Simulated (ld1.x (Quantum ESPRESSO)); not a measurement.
## samarium (Sm): PAW pseudisation with LDA (PZ), scalar-relativistic reference atom.

ld1.x (Quantum ESPRESSO) 7.5 was run on this input:

```
&input
   title='Sm', zed=62., rel=1, dft='PZ', iswitch=3,
   config='[Xe] 4f6 5d0 6s2 6p0',
   nld=4, rlderiv=3.55, eminld=-5.0, emaxld=5.0, deld=0.02
 /
 &inputp
   pseudotype=3, lpaw=.true., tm=.true., lloc=-2, rcloc=1.80,
   nlcc=.true., new_core_ps=.true.,
   which_augfun='BESSEL', rmatch_augfun=1.30,
   file_pseudopw='Sm.UPF', file_wfcaegen='ae.wfc', file_wfcncgen='nc.wfc', file_beta='beta', file_chi='chi', file_wfcusgen='us.wfc'
 /
8
5S  1  0   2.00   0.00  2.15  2.55  0.0
6S  2  0   2.00   0.00  2.15  2.55  0.0
5P  2  1   6.00   0.00  2.20  2.65  0.0
6P  3  1   0.00   0.00  2.20  2.65  0.0
5D  3  2   0.00   0.00  2.55  3.25  0.0
5D  3  2   0.00   0.85  2.55  3.25  0.0
4F  4  3   6.00   0.00  1.25  1.65  0.0
4F  4  3   0.00   0.25  1.25  1.65  0.0
 &test
   configts(1)='4f6 5s2 5p6 5d0 6s2 6p0'
 /
```

Command:

```bash
ld1.x < Sm.in > Sm.out
```

Resulting log (shortened: banner, matrices, multipoles, cross overlaps and the repeated all-electron block are left out):

```
Program LD1 v.7.5
     --------------------------- All-electron run ----------------------------

     Sm
     scalar relativistic calculation

     atomic number is 62.00
     dft =PZ   lsd =0 sic =0 latt =0  beta=0.20 tr2=1.0E-14
     Exchange-correlation= PZ
                           (   1   1   0   0   0   0   0)
     mesh =1259 r(mesh) =  99.27220 a.u. xmin = -7.00 dx = 0.01250
     1 Ry =  13.60569312 eV, c = 137.03599908

     n l     nl                  e(Ry)          e(Ha)          e(eV)
     1 0     1S 1( 2.00)     -3427.6044     -1713.8022    -46634.9338
     2 0     2S 1( 2.00)      -560.1830      -280.0915     -7621.6777
     2 1     2P 1( 6.00)      -499.9251      -249.9625     -6801.8271
     3 0     3S 1( 2.00)      -122.6945       -61.3473     -1669.3440
     3 1     3P 1( 6.00)      -103.8575       -51.9287     -1413.0527
     4 0     4S 1( 2.00)       -24.3429       -12.1714      -331.2015
     4 1     4P 1( 6.00)       -18.1484        -9.0742      -246.9221
     3 2     3D 1(10.00)       -78.2976       -39.1488     -1065.2929
     5 0     5S 1( 2.00)        -3.1888        -1.5944       -43.3860
     5 1     5P 1( 6.00)        -1.7139        -0.8569       -23.3186
     4 2     4D 1(10.00)        -9.4573        -4.7287      -128.6736
     4 3     4F 1( 6.00)        -0.1958        -0.0979        -2.6647
     5 2     5D 1( 0.00)        -0.1349        -0.0675        -1.8360
     6 0     6S 1( 2.00)        -0.2739        -0.1369        -3.7260
     6 1     6P 1( 0.00)        -0.0924        -0.0462        -1.2566

     final scf error:  4.6E-15 reached in  30 iterations

     Etot =  -20839.998458 Ry,  -10419.999229 Ha, -283542.623698 eV

     Ekin =   22272.868402 Ry,   11136.434201 Ha,  303037.812442 eV
     Encl =  -50748.723969 Ry,  -25374.361985 Ha, -690471.564710 eV
     Eh   =    8091.884939 Ry,    4045.942469 Ha,  110095.703260 eV
     Exc  =    -456.027828 Ry,    -228.013914 Ha,   -6204.574690 eV

     normalization and overlap integrals

     s(1S/1S) =  1.000000  <r> =   0.0228  <r2> =    0.0007  r(max) =   0.0144
     s(2S/2S) =  1.000000  <r> =   0.0971  <r2> =    0.0111  r(max) =   0.0819
     s(2P/2P) =  1.000000  <r> =   0.0855  <r2> =    0.0089  r(max) =   0.0662
     s(3S/3S) =  1.000000  <r> =   0.2552  <r2> =    0.0744  r(max) =   0.2341
     s(3P/3P) =  1.000000  <r> =   0.2535  <r2> =    0.0745  r(max) =   0.2283
     s(4S/4S) =  1.000000  <r> =   0.5794  <r2> =    0.3791  r(max) =   0.5408
     s(4P/4P) =  1.000000  <r> =   0.6136  <r2> =    0.4284  r(max) =   0.5615
     s(3D/3D) =  1.000000  <r> =   0.2311  <r2> =    0.0628  r(max) =   0.1869
     s(5S/5S) =  1.000000  <r> =   1.4086  <r2> =    2.2352  r(max) =   1.2654
     s(5P/5P) =  1.000000  <r> =   1.6631  <r2> =    3.1523  r(max) =   1.4339
     s(4D/4D) =  1.000000  <r> =   0.6710  <r2> =    0.5229  r(max) =   0.5903
     s(4F/4F) =  1.000001  <r> =   1.0181  <r2> =    1.4671  r(max) =   0.6129
     s(5D/5D) =  1.000000  <r> =   3.2911  <r2> =   13.5808  r(max) =   2.1932
     s(6S/6S) =  1.000000  <r> =   4.2594  <r2> =   20.6277  r(max) =   3.6160
     s(6P/6P) =  1.000000  <r> =   5.9537  <r2> =   40.7071  r(max) =   4.9425

     ------------------------ End of All-electron run ------------------------

     --------------------- Generating PAW atomic setup --------------------

      Generating local potential from pseudized AE potential:
      Matching radius rcloc =   1.8000
      Enforcing V''(0)=0 (lloc=-2)

      Local pseudo, rcloc= 1.818 Estimated cut-off energy=     9.64 Ry

      Computing core charge for nlcc:

       r > 0.90 : true rho core
      Core charge pseudized with two Bessel functions
      Integrated core pseudo-charge :  25.05
      Wfc-us  5S rcutus= 2.580  Estimated cut-off energy=     8.55 Ry
      Wfc-us  6S rcutus= 2.580  Estimated cut-off energy=    17.44 Ry
      Wfc-us  5P rcutus= 2.646  Estimated cut-off energy=    12.19 Ry
      Wfc-us  6P rcutus= 2.646  Estimated cut-off energy=    22.56 Ry
      Wfc-us  5D rcutus= 3.231  Estimated cut-off energy=    10.91 Ry
      Wfc-us  5D rcutus= 3.231  Estimated cut-off energy=    19.17 Ry
      Wfc-us  4F rcutus= 1.645  Estimated cut-off energy=    58.75 Ry
      Wfc-us  4F rcutus= 1.645  Estimated cut-off energy=    68.88 Ry

     Required augmentation: BESSEL   radius:    1.300000
     Suggested rho cutoff for augmentation:  89.58 Ry

     Estimated PAW energy = -589.392661 Ryd

     ------------------- End of pseudopotential generation -------------------

     Computing logarithmic derivative in   3.54889
     Computing logarithmic derivative in   3.54889
     Computing the partial wave expansion
     R is outside the sphere for l=    0 j= 0.00
     R is outside the sphere for l=    0 j= 0.00
     R is outside the sphere for l=    1 j= 0.00
     R is outside the sphere for l=    1 j= 0.00
     R is outside the sphere for l=    2 j= 0.00
     R is outside the sphere for l=    2 j= 0.00
     R is outside the sphere for l=    3 j= 0.00
     R is outside the sphere for l=    3 j= 0.00

     ---------------------- Testing the pseudopotential ----------------------

     Sm
     scalar relativistic calculation

     atomic number is 62.00   valence charge is 16.00
     dft = SLA  PZ   NOGX NOGC   lsd =0 sic =0 latt =0  beta=0.20 tr2=1.0E-14
     mesh =1259 r(mesh) =  99.27220 xmin = -7.00 dx = 0.01250

     n l     nl             e AE (Ry)        e PS (Ry)    De AE-PS (Ry)
     4 3     4F   1( 6.00)       -0.19585       -0.19584       -0.00000
     1 0     5S   1( 2.00)       -3.18881       -3.18882        0.00001
     2 1     5P   1( 6.00)       -1.71389       -1.71390        0.00001
     3 2     5D   1( 0.00)       -0.13495       -0.13496        0.00001
     2 0     6S   1( 2.00)       -0.27386       -0.27388        0.00002
     3 1     6P   1( 0.00)       -0.09236       -0.09238        0.00002

     eps = 1.1E-15  iter = 15

     Etot =  -20839.998458 Ry,  -10419.999229 Ha, -283542.623698 eV
     Etotps =  -589.392640 Ry,    -294.696320 Ha,   -8019.095390 eV

     Ekin =     317.227816 Ry,     158.613908 Ha,    4316.104308 eV
     Encl =    -599.607952 Ry,    -299.803976 Ha,   -8158.081783 eV
     Ehrt =     149.015424 Ry,      74.507712 Ha,    2027.458136 eV
     Ecxc =    -456.027929 Ry,    -228.013964 Ha,   -6204.576051 eV
     (Ecc =     -83.979300 Ry,     -41.989650 Ha,   -1142.596588 eV)

     ---------------------- End of pseudopotential test ----------------------
```

The ghost test of this file was not conclusive. Its overlap operator is not positive definite in a basis up to 400 Ry (lowest eigenvalue p -0.01, d -0.63), so the file is unfit for use: the generalised eigenproblem breaks down once the basis is large enough, and its test numbers describe a broken file.

Generation and configuration tests took about 4.7 s on one core of a shared server CPU.

Transferability test of the new file with ld1.x, input:

```
&input
   title='Sm', zed=62., rel=1, dft='PZ', iswitch=2,
   config='[Xe] 4f6 5d0 6s2 6p0'
 /
 &test
   file_pseudo='Sm.UPF', nconf=10,
   configts(1)='4f6 5s2 5p6 5d0 6s2 6p0',
   configts(2)='4f6 5s2 5p6 5d0 6s1 6p0',
   configts(3)='4f6 5s2 5p6 5d0 6s0 6p0',
   configts(4)='4f5 5s2 5p6 5d0 6s0 6p0',
   configts(5)='4f6 5s2 5p6 5d1 6s1 6p0',
   configts(6)='4f6 5s2 5p6 5d0 6s1 6p1',
   configts(7)='4f6 5s2 5p6 5d1 6s0 6p0',
   configts(8)='4f6 5s2 5p6 5d0 6s1.5 6p0',
   configts(9)='4f6 5s2 5p6 5d0 6s2 6p0', lsdts(9)=1,
   configts(10)='4f6 5s2 5p6 5d0 6s1 6p0', lsdts(10)=1
 /
```

```bash
ld1.x < Sm.test.in > Sm.test.out
```

Pseudopotential blocks of its output, shortened (energy terms left out; the distinct warnings before each block abridged to one line each):

```
     ---------------------- Testing the pseudopotential ----------------------

     n l     nl             e AE (Ry)        e PS (Ry)    De AE-PS (Ry)
     4 3     4F   1( 6.00)       -0.19585       -0.19584       -0.00000
     1 0     5S   1( 2.00)       -3.18881       -3.18882        0.00001
     2 1     5P   1( 6.00)       -1.71389       -1.71390        0.00001
     3 2     5D   1( 0.00)       -0.13495       -0.13496        0.00001
     2 0     6S   1( 2.00)       -0.27386       -0.27388        0.00002
     3 1     6P   1( 0.00)       -0.09236       -0.09238        0.00002

     eps = 1.1E-15  iter = 15

     Etot =  -20839.998456 Ry,  -10419.999228 Ha, -283542.623682 eV
     Etotps =  -589.392640 Ry,    -294.696320 Ha,   -8019.095390 eV

     ---------------------- End of pseudopotential test ----------------------

          ---------------------- Testing the pseudopotential ----------------------

     n l     nl             e AE (Ry)        e PS (Ry)    De AE-PS (Ry)
     4 3     4F   1( 6.00)       -0.64981       -0.65403        0.00422
     1 0     5S   1( 2.00)       -3.64758       -3.64979        0.00221
     2 1     5P   1( 6.00)       -2.17094       -2.17285        0.00192
     3 2     5D   1( 0.00)       -0.54685       -0.54780        0.00095
     2 0     6S   1( 1.00)       -0.63813       -0.63786       -0.00027
     3 1     6P   1( 0.00)       -0.40060       -0.40003       -0.00056

     eps = 2.4E-15  iter = 22

     Etot =  -20839.546362 Ry,  -10419.773181 Ha, -283536.472627 eV
     Etotps =  -588.940489 Ry,    -294.470244 Ha,   -8012.943559 eV
     dEtot_ae =       0.452094 Ry
     dEtot_ps =       0.452151 Ry,   Delta E=      -0.000057 Ry

     ---------------------- End of pseudopotential test ----------------------

          ---------------------- Testing the pseudopotential ----------------------

     n l     nl             e AE (Ry)        e PS (Ry)    De AE-PS (Ry)
     4 3     4F   1( 6.00)       -1.17603       -1.18174        0.00571  !
     1 0     5S   1( 2.00)       -4.18001       -4.18320        0.00319
     2 1     5P   1( 6.00)       -2.69883       -2.70139        0.00255
     3 2     5D   1( 0.00)       -1.01283       -1.01419        0.00136
     2 0     6S   1( 0.00)       -1.01374       -1.01306       -0.00068
     3 1     6P   1( 0.00)       -0.71119       -0.70937       -0.00182

     eps = 3.8E-16  iter = 20

     Etot =  -20838.716271 Ry,  -10419.358136 Ha, -283525.178661 eV
     Etotps =  -588.110559 Ry,    -294.055280 Ha,   -8001.651789 eV
     dEtot_ae =       1.282185 Ry
     dEtot_ps =       1.282081 Ry,   Delta E=       0.000104 Ry

     ---------------------- End of pseudopotential test ----------------------

          BEWARE! Errors in PS-KS equations
     Warning: n=1, l=0 expected 0 nodes, found 1
     Warning: n=2, l=0 expected 1 nodes, found 2
     Warning: n=2, l=1 expected 0 nodes, found 1
     ---------------------- Testing the pseudopotential ----------------------

     n l     nl             e AE (Ry)        e PS (Ry)    De AE-PS (Ry)
     4 3     4F   1( 5.00)       -2.40728       -0.26934       -2.13795  !
     1 0     5S   1( 2.00)       -5.24226       -5.24226        0.00000
     2 1     5P   1( 6.00)       -3.68973       -3.68973        0.00000
     3 2     5D   1( 0.00)       -1.81010       -1.81010        0.00000
     2 0     6S   1( 0.00)       -1.61271       -1.61271        0.00000
     3 1     6P   1( 0.00)       -1.22565       -1.22565        0.00000

     eps = 1.6E-17  iter = 15

     Etot =  -20836.940884 Ry,  -10418.470442 Ha, -283501.023291 eV
     Etotps =  -459.126731 Ry,    -229.563365 Ha,   -6246.737402 eV
     dEtot_ae =       3.057572 Ry
     dEtot_ps =     130.265909 Ry,   Delta E=    -127.208337 Ry

     ---------------------- End of pseudopotential test ----------------------

          ---------------------- Testing the pseudopotential ----------------------

     n l     nl             e AE (Ry)        e PS (Ry)    De AE-PS (Ry)
     4 3     4F   1( 6.00)       -0.12024       -0.13010        0.00986  !
     1 0     5S   1( 2.00)       -3.10651       -3.10892        0.00241
     2 1     5P   1( 6.00)       -1.63627       -1.63809        0.00182
     3 2     5D   1( 1.00)       -0.09299       -0.09337        0.00038
     2 0     6S   1( 1.00)       -0.24854       -0.24797       -0.00057
     3 1     6P   1( 0.00)       -0.08220       -0.08136       -0.00084

     eps = 8.6E-15  iter = 22

     Etot =  -20839.850376 Ry,  -10419.925188 Ha, -283540.608940 eV
     Etotps =  -589.245430 Ry,    -294.622715 Ha,   -8017.092500 eV
     dEtot_ae =       0.148081 Ry
     dEtot_ps =       0.147210 Ry,   Delta E=       0.000871 Ry

     ---------------------- End of pseudopotential test ----------------------

          ---------------------- Testing the pseudopotential ----------------------

     n l     nl             e AE (Ry)        e PS (Ry)    De AE-PS (Ry)
     4 3     4F   1( 6.00)       -0.29057       -0.28855       -0.00202
     1 0     5S   1( 2.00)       -3.28661       -3.28588       -0.00073
     2 1     5P   1( 6.00)       -1.81045       -1.80979       -0.00066
     3 2     5D   1( 0.00)       -0.20798       -0.20764       -0.00034
     2 0     6S   1( 1.00)       -0.32853       -0.32857        0.00004
     3 1     6P   1( 1.00)       -0.13541       -0.13546        0.00006

     eps = 6.0E-15  iter = 17

     Etot =  -20839.811570 Ry,  -10419.905785 Ha, -283540.080959 eV
     Etotps =  -589.205693 Ry,    -294.602847 Ha,   -8016.551846 eV
     dEtot_ae =       0.186887 Ry
     dEtot_ps =       0.186947 Ry,   Delta E=      -0.000060 Ry

     ---------------------- End of pseudopotential test ----------------------

          ---------------------- Testing the pseudopotential ----------------------

     n l     nl             e AE (Ry)        e PS (Ry)    De AE-PS (Ry)
     4 3     4F   1( 6.00)       -0.52218       -0.53104        0.00887  !
     1 0     5S   1( 2.00)       -3.51325       -3.51544        0.00220
     2 1     5P   1( 6.00)       -2.04402       -2.04537        0.00135
     3 2     5D   1( 1.00)       -0.45904       -0.45934        0.00030
     2 0     6S   1( 0.00)       -0.57591       -0.57589       -0.00001
     3 1     6P   1( 0.00)       -0.35252       -0.35105       -0.00147

     eps = 5.9E-15  iter = 21

     Etot =  -20839.441452 Ry,  -10419.720726 Ha, -283535.045250 eV
     Etotps =  -588.836756 Ry,    -294.418378 Ha,   -8011.532201 eV
     dEtot_ae =       0.557005 Ry
     dEtot_ps =       0.555884 Ry,   Delta E=       0.001120 Ry

     ---------------------- End of pseudopotential test ----------------------

          ---------------------- Testing the pseudopotential ----------------------

     n l     nl             e AE (Ry)        e PS (Ry)    De AE-PS (Ry)
     4 3     4F   1( 6.00)       -0.41226       -0.41445        0.00219
     1 0     5S   1( 2.00)       -3.40750       -3.40865        0.00115
     2 1     5P   1( 6.00)       -1.93202       -1.93303        0.00101
     3 2     5D   1( 0.00)       -0.33176       -0.33223        0.00048
     2 0     6S   1( 1.50)       -0.45039       -0.45029       -0.00011
     3 1     6P   1( 0.00)       -0.24029       -0.24010       -0.00019

     eps = 3.5E-15  iter = 19

     Etot =  -20839.818023 Ry,  -10419.909012 Ha, -283540.168766 eV
     Etotps =  -589.212152 Ry,    -294.606076 Ha,   -8016.639726 eV
     dEtot_ae =       0.180433 Ry
     dEtot_ps =       0.180488 Ry,   Delta E=      -0.000055 Ry

     ---------------------- End of pseudopotential test ----------------------

          ---------------------- Testing the pseudopotential ----------------------

     n l     nl             e AE (Ry)        e PS (Ry)    De AE-PS (Ry)
     4 3     4F   1( 6.00)       -0.27680       -0.28780        0.01100  !
     1 0     5S   1( 1.00)       -3.24955       -3.25701        0.00746  !
     2 1     5P   1( 3.00)       -1.76081       -1.76708        0.00627  !
     3 2     5D   1( 0.00)       -0.15008       -0.15268        0.00261
     2 0     6S   1( 1.00)       -0.28023       -0.27986       -0.00037
     3 1     6P   1( 0.00)       -0.09523       -0.09437       -0.00087
     4 3     4F   2( 0.00)       -0.00840       -0.01092        0.00252
     1 0     5S   2( 1.00)       -3.06763       -3.07466        0.00703  !
     2 1     5P   2( 3.00)       -1.62312       -1.62970        0.00659  !
     3 2     5D   2( 0.00)       -0.11020       -0.11278        0.00258
     2 0     6S   2( 1.00)       -0.26327       -0.26339        0.00012
     3 1     6P   2( 0.00)       -0.08852       -0.08800       -0.00052

     eps = 6.2E-15  iter = 37

     Etot =  -20840.406393 Ry,  -10420.203197 Ha, -283548.173948 eV
     Etotps =  -589.800414 Ry,    -294.900207 Ha,   -8024.643431 eV
     dEtot_ae =      -0.407937 Ry
     dEtot_ps =      -0.407774 Ry,   Delta E=      -0.000164 Ry

     ---------------------- End of pseudopotential test ----------------------

          ---------------------- Testing the pseudopotential ----------------------

     n l     nl             e AE (Ry)        e PS (Ry)    De AE-PS (Ry)
     4 3     4F   1( 6.00)       -0.73254       -0.74239        0.00984  !
     1 0     5S   1( 1.00)       -3.70734       -3.71448        0.00714  !
     2 1     5P   1( 3.00)       -2.21771       -2.22352        0.00581  !
     3 2     5D   1( 0.00)       -0.57411       -0.57688        0.00277
     2 0     6S   1( 1.00)       -0.66235       -0.66202       -0.00033
     3 1     6P   1( 0.00)       -0.41866       -0.41702       -0.00164
     4 3     4F   2( 0.00)       -0.45683       -0.46652        0.00969  !
     1 0     5S   2( 1.00)       -3.52078       -3.52709        0.00631  !
     2 1     5P   2( 3.00)       -2.07151       -2.07740        0.00589  !
     3 2     5D   2( 0.00)       -0.48864       -0.49129        0.00265
     2 0     6S   2( 0.00)       -0.58461       -0.58452       -0.00009
     3 1     6P   2( 0.00)       -0.35638       -0.35526       -0.00112

     eps = 5.5E-15  iter = 24

     Etot =  -20839.980087 Ry,  -10419.990044 Ha, -283542.373755 eV
     Etotps =  -589.373958 Ry,    -294.686979 Ha,   -8018.841201 eV
     dEtot_ae =       0.018369 Ry
     dEtot_ps =       0.018683 Ry,   Delta E=      -0.000313 Ry

     ---------------------- End of pseudopotential test ----------------------
```
